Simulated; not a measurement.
`C[CH](C)[GaH2]` + H₂O → `[OH][GaH2]` + `CCC`  (formal hydrolysis of a Ga–C bond)

Calculated with an electronic-structure code (gas phase, PBE0-D4/def2-TZVP geometries, no zero-point term in ΔE). CCSD(T)/CBS adds triple-zeta CCSD(T) − MP2 to the extrapolated MP2 energy (def2 sets, frozen cores). This one scheme is used for every species. DFT in def2-TZVPP. For Ga outer-core shells are correlated without core-valence functions, which leaves a few kJ/mol of doubt a bond. Scalar relativity is left out up to krypton.

Problem. Is it downhill or uphill in electronic energy at CCSD(T)/CBS, and by how much? (An estimate is asked.)

Solution. The calculation gave: Downhill: ΔE = -93.4 kJ/mol.

Problem. What do these levels give: revPBE-D4, r2SCAN-D4, r2SCANh-D4, CAM-B3LYP-D4, ωB97M-V, PBE-QIDH, r2SCAN, PBE0, HF/def2-SVP, CCSD(T)/def2-SVP, CCSD/def2-TZVPP, CCSD(T)/def2-TZVPP? (Estimate.)

Solution. Computed: revPBE-D4 -93.3, r2SCAN-D4 -105.9, r2SCANh-D4 -104.4, CAM-B3LYP-D4 -107.1, ωB97M-V -100.4, PBE-QIDH -100.5, r2SCAN -107.5, PBE0 -100.8, HF/def2-SVP -120.8, CCSD(T)/def2-SVP -114.6, CCSD/def2-TZVPP -101.7, CCSD(T)/def2-TZVPP -100.1 kJ/mol.

Largest T1 diagnostic among the species: 0.015.

Leaving LDA and LC-ωPBE aside and taking each functional with its dispersion term where it has one, the values, not all of them listed here, spread over 16.9 kJ/mol, from B97M-V to revPBE-D4. LDA lies +5.8 kJ/mol from PBE without D4. In def2-TZVPP, CCSD(T) changes the Hartree–Fock value by +19.4 kJ/mol (the triples alone add +1.6 kJ/mol) and MP2 changes it by +20.3 kJ/mol. The D4 term adds +10.1 kJ/mol with B3LYP and +5.5 kJ/mol with PBE0; it sums over pairs of atoms, weighted by their polarisabilities, and B3LYP, whose exchange is more repulsive, gets the larger term.

B3LYP here is the variant with VWN-RPA as its local correlation; programs differ in this.

Wall-clock times of runs on species here (3 to 13 atoms): revPBE-D4/def2-TZVPP single point (4 runs), 0.2 to 2.1 s each; PBE0-D4/def2-TZVPP single point (4 runs), 0.2 to 3 s each; CAM-B3LYP-D4/def2-TZVPP single point (4 runs), 0.25 to 3.6 s each; r2SCAN-D4/def2-TZVPP single point (4 runs), 0.45 to 5 s each; wB97M-V/def2-TZVPP single point (4 runs), 0.55 to 12 s each; PBE0-D4/def2-TZVP vibrational analysis (4 runs), 0.8 s to 2.5 min each. They ran on 2 to 4 threads of Arm Neoverse V2 (where recorded). Some hosts were shared, and the program was a development build.
